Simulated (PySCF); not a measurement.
Isomers of C5H9ClO2, mass 136.029 u with the commonest isotopes. Level of theory: PBE0-D3(BJ)/def2-SVP geometry optimisation, gas phase (PySCF 2.14.0). One conformer each, none proved a minimum here; rigid rotors.

Task: Order these by radius of gyration √(Σ m r²/M), smallest first.
A. `[CH3:1][C:2](=[O:3])[O:4][C@H:5]([CH3:6])[CH2:7][Cl:8]` with C1–C2–O4–C5 -178°, C2–O4–C5–C6 -162°, O4–C5–C7–Cl8 58°
B. `[Cl:1][CH2:2][C@@H:3]1[CH2:4][CH2:5][O:6][CH2:7][O:8]1` with Cl1–C2–C3–C4 -65°, C2–C3–C4–C5 -171°, C3–C4–C5–O6 53°, C4–C5–O6–C7 -57°, C5–O6–C7–O8 61°
C. `[CH3:1][C@@H:2]1[O:3][CH2:4][O:5][C@H:6]1[CH2:7][Cl:8]` with O5–C6–C7–Cl8 61°, C1–C2–O3–C4 -157°, C2–O3–C4–O5 38°, O3–C4–O5–C6 -25°, C4–O5–C6–C7 -122°
D. `[CH2:1]=[C:2]([Cl:3])[CH2:4][O:5][CH2:6][CH2:7][OH:8]` with C1–C2–C4–O5 3°, C2–C4–O5–C6 -177°, C4–O5–C6–C7 -172°, O5–C6–C7–O8 60°, C6–C7–O8–H -50°
E. `[CH3:1][C:2]([CH3:3])([Cl:4])[CH2:5][C:6](=[O:7])[OH:8]` with C1–C2–C5–C6 66°, C2–C5–C6–O7 -7°, C5–C6–O8–H 179°

Result: C (1.967 Å), A (2.094 Å), E (2.125 Å), B (2.184 Å), D (2.535 Å).

Task: Order these by rotational constant B, largest first.
A. `[CH3:1][C@@H:2]1[O:3][CH2:4][O:5][C@H:6]1[CH2:7][Cl:8]` with O5–C6–C7–Cl8 61°, C1–C2–O3–C4 -157°, C2–O3–C4–O5 38°, O3–C4–O5–C6 -25°, C4–O5–C6–C7 -122°
B. `[Cl:1][CH2:2][C@@H:3]1[CH2:4][CH2:5][O:6][CH2:7][O:8]1` with Cl1–C2–C3–C4 -65°, C2–C3–C4–C5 -171°, C3–C4–C5–O6 53°, C4–C5–O6–C7 -57°, C5–O6–C7–O8 61°
C. `[CH2:1]=[C:2]([Cl:3])[CH2:4][O:5][CH2:6][CH2:7][OH:8]` with C1–C2–C4–O5 3°, C2–C4–O5–C6 -177°, C4–O5–C6–C7 -172°, O5–C6–C7–O8 60°, C6–C7–O8–H -50°
D. `[CH3:1][C:2](=[O:3])[O:4][C@H:5]([CH3:6])[CH2:7][Cl:8]` with C1–C2–O4–C5 -178°, C2–O4–C5–C6 -162°, O4–C5–C7–Cl8 58°
E. `[CH3:1][C:2]([CH3:3])([Cl:4])[CH2:5][C:6](=[O:7])[OH:8]` with C1–C2–C5–C6 66°, C2–C5–C6–O7 -7°, C5–C6–O8–H 179°

Result: A (1299 MHz), D (1100 MHz), E (1004 MHz), B (925.2 MHz), C (638.6 MHz).

Task: Order these by out-of-plane moment Σ m c² = (Ia + Ib − Ic)/2, largest first.
A. `[CH2:1]=[C:2]([Cl:3])[CH2:4][O:5][CH2:6][CH2:7][OH:8]` with C1–C2–C4–O5 3°, C2–C4–O5–C6 -177°, C4–O5–C6–C7 -172°, O5–C6–C7–O8 60°, C6–C7–O8–H -50°
B. `[CH3:1][C@@H:2]1[O:3][CH2:4][O:5][C@H:6]1[CH2:7][Cl:8]` with O5–C6–C7–Cl8 61°, C1–C2–O3–C4 -157°, C2–O3–C4–O5 38°, O3–C4–O5–C6 -25°, C4–O5–C6–C7 -122°
C. `[CH3:1][C:2]([CH3:3])([Cl:4])[CH2:5][C:6](=[O:7])[OH:8]` with C1–C2–C5–C6 66°, C2–C5–C6–O7 -7°, C5–C6–O8–H 179°
D. `[Cl:1][CH2:2][C@@H:3]1[CH2:4][CH2:5][O:6][CH2:7][O:8]1` with Cl1–C2–C3–C4 -65°, C2–C3–C4–C5 -171°, C3–C4–C5–O6 53°, C4–C5–O6–C7 -57°, C5–O6–C7–O8 61°
E. `[CH3:1][C:2](=[O:3])[O:4][C@H:5]([CH3:6])[CH2:7][Cl:8]` with C1–C2–O4–C5 -178°, C2–O4–C5–C6 -162°, O4–C5–C7–Cl8 58°

Result: E (73.08 u·Å²), B (61.07 u·Å²), C (55.76 u·Å²), A (23.77 u·Å²), D (16.01 u·Å²).

```json
{"SMILES": "CC(C)(Cl)CC(=O)O", "point group": "near Cs", "Ia (u·Å²)": "166.84", "Ib (u·Å²)": "503.42", "Ic (u·Å²)": "558.73", "κ": "-0.91", "μa (D)": "1.77", "μb (D)": "0.33", "μc (D)": "0.03"}
{"SMILES": "CC(=O)O[C@H](C)CCl", "point group": "C1", "Ia (u·Å²)": "210.25", "Ib (u·Å²)": "459.43", "Ic (u·Å²)": "523.53", "κ": "-0.81", "μa (D)": "0.16", "μb (D)": "1.38", "μc (D)": "0.62"}
{"SMILES": "C[C@@H]1OCO[C@H]1CCl", "point group": "C1", "Ia (u·Å²)": "198.10", "Ib (u·Å²)": "389.14", "Ic (u·Å²)": "465.09", "κ": "-0.71", "μa (D)": "0.32", "μb (D)": "1.68", "μc (D)": "0.92"}
{"SMILES": "C=C(Cl)COCCO", "point group": "C1", "Ia (u·Å²)": "106.40", "Ib (u·Å²)": "791.44", "Ic (u·Å²)": "850.31", "κ": "-0.98", "μa (D)": "0.06", "μb (D)": "1.02", "μc (D)": "0.96"}
{"SMILES": "ClC[C@@H]1CCOCO1", "point group": "C1", "Ia (u·Å²)": "118.91", "Ib (u·Å²)": "546.21", "Ic (u·Å²)": "633.09", "κ": "-0.93", "μa (D)": "0.45", "μb (D)": "0.22", "μc (D)": "0.67"}
```

Timing: 5 timed runs behind this (PBE0-D3(BJ)/def2-SVP geometry optimisation; inputs of 17 atoms) took 52 s to 4 min of wall time each (median 76 s), on one thread of various Intel Xeon processors (where recorded). Some hosts were shared with other jobs.
